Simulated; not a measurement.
Reactions of H$_{10}$Si$_{4}$, SMILES `[SiH3][SiH2][SiH2][SiH3]`.

Calculated with an electronic-structure code (gas phase, PBE0-D4/def2-TZVP geometries, no zero-point term in ΔE). CCSD(T)/CBS is the MP2 limit (def2-TZVPP, def2-QZVPP) plus CCSD(T) − MP2 in def2-TZVPP, frozen cores. This one scheme is used for every species, atoms too. No spin–orbit coupling; open shells (•) take unrestricted orbitals. Spin–orbit coupling would lower the free atoms: a little for Si. Each species was taken in one conformer, which may not be the lowest.

Order these by ΔE at CCSD(T)/CBS, lowest first. (Estimate.)
A. `[SiH3][SiH2][SiH2][SiH3]` + `BN[SiH2]Cl` → `BN([SiH2][SiH3])[SiH2]Cl` + `[SiH3][SiH3]`
B. `[SiH3][SiH2][SiH2][SiH3]` → 10 H• + 4 Si•
C. `[SiH3][SiH2][SiH2][SiH3]` + `BN[SiH2]C` → `BN([SiH3])[SiH2]C` + `[SiH3][SiH2][SiH3]`
D. `[SiH3][SiH2][SiH2][SiH3]` + `O[SiH2]F` → `O[SiH](F)[SiH2][SiH3]` + `[SiH3][SiH3]`
E. `[SiH3][SiH2][SiH2][SiH3]` + `C=C([SiH3])BN` → `NB[SiH2][SiH3]` + `C=C([SiH3])[SiH2][SiH3]`
F. `[SiH3][SiH2][SiH2][SiH3]` + `O=CO` → `O=CO[SiH2][SiH3]` + `[SiH3][SiH3]`
G. `[SiH3][SiH2][SiH2][SiH3]` + `C=CCS` → `C=CCS[SiH3]` + `[SiH3][SiH2][SiH3]`
H. `[SiH3][SiH2][SiH2][SiH3]` → 2 `[SiH2][SiH3]`•

F (-61.5 kJ/mol), G (-52.4 kJ/mol), C (-33.7 kJ/mol), A (-23.9 kJ/mol), D (+20.6 kJ/mol), E (+39.8 kJ/mol), H (+322.3 kJ/mol), B (+4027.5 kJ/mol).

Largest T1 diagnostic: 0.016, for `O=CO`.

Wall times of runs on species here (5 to 15 atoms): PBE0-D4/def2-TZVPP single point (17 runs), 1.4 to 6.5 s each on 2 to 4 threads, plus one NVIDIA H100 GPU for 3 of the runs; CCSD(T)/def2-QZVPP single point (2 runs), 17 s to 8 min each on 2 threads, plus one NVIDIA H100 GPU for one of the runs. They ran on various AMD EPYC, Arm Neoverse and Intel Xeon processors (where recorded). Some hosts and some GPUs were shared, and the program was a development build.
